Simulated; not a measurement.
Neutral cerium, 58 electrons, occupied as [Kr] 4d10 4f2 5s2 5p5 5d1 6s2 (not the ground configuration).

Calculated with a radial shooting solver on a logarithmic mesh with Libxc functionals: scalar-relativistic Kohn-Sham, LDA (Slater exchange, Perdew-Wang correlation), spin-unpolarised, spherical densities, point nucleus.

Energy parts (eV):
part                      energy
total                 -240907.86
kinetic                255285.55
electron-nucleus      -583942.61
Hartree                 93267.37
exchange-correlation    -5518.17

Orbitals (lengths in bohr, moments of r in powers of bohr; r(90%) holds 90 % of the orbital's charge):
| orbital | occ. | eigenvalue (eV) | <r> | r(90%) | <1/r> | <r^4> |
|---|---|---|---|---|---|---|
| 1s | 2 | -40226.93 | 0.02459 | 0.0443 | 63.29 | 1.780e-06 |
| 2s | 2 | -6438.653 | 0.1053 | 0.163 | 14.59 | 0.0002937 |
| 2p | 6 | -5769.052 | 0.09239 | 0.150 | 13.82 | 0.0002147 |
| 3s | 2 | -1381.860 | 0.2790 | 0.409 | 5.293 | 0.01196 |
| 3p | 6 | -1168.873 | 0.2769 | 0.415 | 5.015 | 0.01249 |
| 3d | 10 | -865.5888 | 0.2537 | 0.397 | 4.760 | 0.01035 |
| 4s | 2 | -275.8062 | 0.6389 | 0.919 | 2.208 | 0.3095 |
| 4p | 6 | -206.3955 | 0.6772 | 0.986 | 2.035 | 0.4083 |
| 4d | 10 | -106.5470 | 0.7495 | 1.13 | 1.768 | 0.6967 |
| 5s | 2 | -39.6654 | 1.532 | 2.20 | 0.8650 | 10.29 |
| 5p | 5 | -22.6161 | 1.785 | 2.61 | 0.7335 | 20.28 |
| 6s | 2 | -3.8878 | 4.322 | 6.34 | 0.2919 | 691.9 |
| 5d | 1 | -3.0886 | 3.015 | 4.82 | 0.4377 | 240.2 |
| 4f | 2 | -2.9664 | 1.211 | 2.15 | 1.142 | 15.28 |

The highest occupied level is 4f at -2.966 eV. The density falls to 0.001 e/bohr^3 at r = 5.45 bohr. Summed over all electrons, <r^2> = 92.84 bohr^2, which gives a Langevin (diamagnetic) susceptibility term of -73.5 x 10^-6 cm^3/mol.

The run behind this took 0.23 s on one thread (processor not recorded).
